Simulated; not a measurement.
Results of a calculation; reference values are marked as such.
Correlation energies from several functionals, in hartree. Species: In3+ [Kr] 4d10; S4+ [Ne] 3s2; As3+ [Ar] 3d10 4s2; In+ [Kr] 4d10 5s2; Pb2+ [Hg]. Code: a radial shooting solver on a logarithmic mesh with Libxc functionals. Model: non-relativistic Kohn-Sham, PBE, spin-polarised, spherical densities, point nucleus. Every spin shell is full or empty, so the densities are truly spherical. Functionals are evaluated on that one density, not self-consistently.

| functional | In3+ | S4+ | As3+ | In+ | Pb2+ |
|---|---|---|---|---|---|
| PW92 | -4.5284 | -1.0300 | -2.8167 | -4.6153 | -8.4609 |
| PZ | -4.5263 | -1.0281 | -2.8135 | -4.6136 | -8.4685 |
| Wigner | -2.4850 | -0.63348 | -1.6101 | -2.5715 | -4.3463 |
| PBE | -2.5213 | -0.44818 | -1.4765 | -2.5683 | -4.9801 |
| PBEsol | -2.8480 | -0.53299 | -1.6920 | -2.9075 | -5.5713 |
| LYP | -2.3859 | -0.52079 | -1.4967 | -2.4524 | -4.3966 |
| P86 | -2.8488 | -0.51918 | -1.6812 | -2.9117 | -5.5935 |
| AM05 | -4.2215 | -0.92831 | -2.5990 | -4.2978 | -7.9778 |
| TPSS | -2.5231 | -0.45297 | -1.4806 | -2.5710 | -4.9785 |
| revTPSS | -2.5503 | -0.46432 | -1.5019 | -2.6024 | -5.0190 |
| SCAN | -2.4975 | -0.45514 | -1.4889 | -2.5692 | -5.0103 |
| r2SCAN | -2.5108 | -0.45938 | -1.4996 | -2.5847 | -5.0262 |
| B95 | -3.0798 | -0.55442 | -1.7979 | -3.1308 | -6.1951 |
| Tao-Mo | -2.4362 | -0.40892 | -1.4122 | -2.4816 | -4.8715 |

Time and hardware: 5 timed runs behind this needed 0.18 to 0.43 s of wall time each (median 0.28 s), on one thread (processor not recorded).
